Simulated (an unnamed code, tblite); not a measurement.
Forces on MoCp(NO)2F (C₅H₅FMoN₂O₂) at its PBE-D4/def2-SVP geometry. Total charge 0; singlet.

In the def2 sets Mo takes a core potential; there is no spin–orbit coupling. The xTB rows come from tblite. The restricted singlet is unstable towards broken spin symmetry in Hartree–Fock (as tested in another run); at PBE-D4/def2-TZVP, PBE0-D4/def2-TZVP this wasn't settled.

GFN2-xTB (tblite), largest force 2.71 eV/Å:

```xyz
16
positions Å, forces eV/Å
Mo    0.510    0.680    0.475    1.126    1.014   -2.251
C     0.076   -1.671    0.340   -0.050    0.729   -0.075
C     0.141   -1.099   -0.983   -0.082    0.184    0.572
C    -0.947   -0.187   -1.123    0.111    0.025    0.595
C    -1.692   -0.190    0.113    0.730    0.075    0.025
C    -1.056   -1.109    0.998    0.479    0.530   -0.254
H     0.772   -2.407    0.761   -0.461    0.052   -0.290
H     0.890   -1.335   -1.750   -0.464   -0.188    0.147
H    -1.185    0.403   -2.017   -0.131   -0.468    0.190
H    -2.587    0.406    0.330    0.170   -0.474   -0.210
H    -1.343   -1.291    2.041   -0.086   -0.177   -0.481
N     0.273    2.353   -0.226    0.377   -1.441    0.817
O     0.015    3.294   -0.895    0.075   -0.247    0.256
N     2.282    0.672    0.024   -1.589    0.202    0.573
O     3.340    0.513   -0.481   -0.290    0.058    0.211
F     0.512    0.970    2.393    0.084    0.126    0.175
```

PBE-D4/def2-TZVP (unnamed code), largest force 0.35 eV/Å:

```
Mo -0.005 -0.028 -0.172
C 0.025 -0.055 0.046
C 0.037 -0.036 -0.098
C -0.025 0.017 -0.106
C -0.063 0.021 0.033
C 0.006 0.014 0.065
H -0.216 0.241 -0.133
H -0.234 0.086 0.253
H 0.083 -0.179 0.293
H 0.289 -0.181 -0.068
H 0.106 0.077 -0.318
N 0.003 -0.013 -0.012
O 0.010 0.003 0.012
N -0.013 -0.001 -0.011
O 0.000 0.011 0.011
F -0.003 0.025 0.206
```

PBE0-D4/def2-TZVP (unnamed code), largest force 1.80 eV/Å:

```
Mo 0.501 0.552 -0.351
C -0.098 0.225 -0.048
C -0.185 0.068 0.131
C 0.081 -0.152 0.165
C 0.245 -0.060 -0.005
C 0.143 0.139 -0.191
H -0.380 0.418 -0.236
H -0.406 0.155 0.441
H 0.150 -0.311 0.512
H 0.504 -0.322 -0.123
H 0.178 0.125 -0.565
N -0.246 0.647 -0.680
O 0.402 -1.443 0.997
N 0.769 -0.203 -0.551
O -1.618 0.247 0.746
F -0.042 -0.088 -0.242
```

Wall times with 16 atoms in the input: PBE-D4/def2-TZVP single point in the unnamed code, 3.2 s on one NVIDIA H100 GPU, with 2 threads; PBE0-D4/def2-TZVP single point in the unnamed code, 4.3 s on one NVIDIA H100 GPU, with 2 threads. They ran on 2 threads of AMD EPYC 7R13, plus one NVIDIA H100 GPU. The times give a sense of scale, and aren't a controlled comparison. The hosts and some GPUs were shared, and the unnamed code was a development build.
